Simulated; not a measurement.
Reaction (redistribution): `O[SiH](O)F` + `C=C[SiH2][AlH2]` → `C=C[SiH2][Si](O)(O)F` + `[AlH3]`

Computed with an electronic-structure code on PBE0-D4/def2-TZVP structures; ΔE is electronic, products minus reactants. CBS: MP2 limit from def2 TZ/QZ plus the TZ coupled-cluster correction, frozen cores. This one scheme is used for every species. Each species was taken in one conformer, which may not be the lowest.

| species | HF/def2-QZVPP energy (Eh) |
| --- | --- |
| `O[SiH](O)F` | -540.18356 |
| `C=C[SiH2][AlH2]` | -610.68528 |
| `C=C[SiH2][Si](O)(O)F` | -907.21142 |
| `[AlH3]` | -243.64927 |

Q: Work out ΔE.

A: ΔE = (-907.21142) + (-243.64927) − (-540.18356) − (-610.68528) = 0.00815 Eh = +5.1 kcal/mol. CCSD(T)/CBS gives +3.7 kcal/mol.

Largest T1 diagnostic among the species: 0.013.

The D4 term adds −2.4 kcal/mol with B3LYP and −1.4 kcal/mol with PBE0; it sums over pairs of atoms, weighted by their polarisabilities, and B3LYP, whose exchange is more repulsive, gets the larger term. In def2-TZVPP, CCSD(T) changes the Hartree–Fock value by −1.2 kcal/mol (the triples alone add −0.3 kcal/mol) and MP2 changes it by −1.4 kcal/mol.

B3LYP here is the variant with VWN-RPA as its local correlation; programs differ in this.

Wall-clock times of runs on species here: PBE0-D4/def2-TZVP vibrational analysis (3 runs), 6 s to 3.4 min each. They ran on 2 threads of Arm Neoverse V1 (where recorded). Some shared hosts; development build.
